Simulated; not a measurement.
Values are calculated unless marked as measured or tabulated.
Kinetic energies: the exact non-interacting value of the Kohn-Sham orbitals and orbital-free approximations, as 100 (|E| - |E exact|)/|E exact|, negative where the magnitude is too small. Species: Mt4+ [Rn] 5f14 6d5; Lu+ [Xe] 4f14 6s2; Xe [Xe]; Po4+ [Hg]. Code: a radial shooting solver on a logarithmic mesh with Libxc functionals. Model: non-relativistic Kohn-Sham, PBE, spin-polarised, spherical densities, point nucleus. Every spin shell is full or empty, so the densities are truly spherical. Functionals are evaluated on that one density, not self-consistently.

functional          Mt4+      Lu+       Xe     Po4+
exact (hartree)  38379.8  13851.6  7231.63  20672.5
Thomas-Fermi       -4.17    -4.86    -5.19    -4.53
von Weizsacker    -68.11   -63.10   -59.48   -65.17
TF + vW/9          -0.62    -0.76    -0.68    -0.66
APBEK              +0.06    -0.01    +0.10    +0.06
revAPBEK           +0.17    +0.13    +0.27    +0.19
Perdew 92          -0.61    -0.75    -0.68    -0.66
Thakkar            -0.85    -0.80    -0.61    -0.78
Pearson            -0.74    -0.93    -0.91    -0.81
LKT               +14.18   +16.61   +18.61   +15.64

Run times: 4 timed runs behind this needed 0.32 to 0.5 s of wall time each, on one thread (processor not recorded).
